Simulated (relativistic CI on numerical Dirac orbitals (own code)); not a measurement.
Computed by Dirac-Coulomb-Breit CI, separate exchange-only KLI orbitals for each configuration, QED by a radiative potential, unscaled Slater integrals (own radial code, finite nucleus).

The strongest absorption lines from the ground level of an ion, among the configurations computed and to levels below about 9400 eV (vacuum wavelength in nm, gf): 0.17362 (0.44), 0.19926 (0.069), 0.21779 (1.7), 0.22284 (0.15), 0.26647 (0.49), 0.62443 (0.85), 1.6601 (0.55), 3.3322 (0.015).

(1) Which ion is it?
A. Fl XCVII
B. Rn LXIX
C. Fm LXXXV
D. Fm LXXXIII

Answers

(1) D. Fm LXXXIII has 18 electrons and the ground level 3s2 3p6 1S_0; the strongest line goes to 3s2 3p5 4d 1P°_1. The pattern of lines fixes the number of electrons, and along that sequence the line energies rise steadily with the charge (about as its square where n changes within one kind of shell, about linearly where n is kept but much faster in heavy ions where fine structure, which grows about as Z⁴, sets the gap, and irregularly where shells cross), which fixes Z. Configurations outside the model, such as inner-shell arrays, can give stronger lines. At this charge energies of transitions that change n are usually good to better than 1 %, and those within a shell (Δn = 0) to a few per cent.

LS names give the leading component of a level, which can be under half, so a name can repeat, a term be missing and a line seem to break the LS rules.

Run time: the run behind this took 1.2 s of wall time on one thread of Intel Xeon 6975P-C (Granite Rapids). The host was shared, so the time is rough.
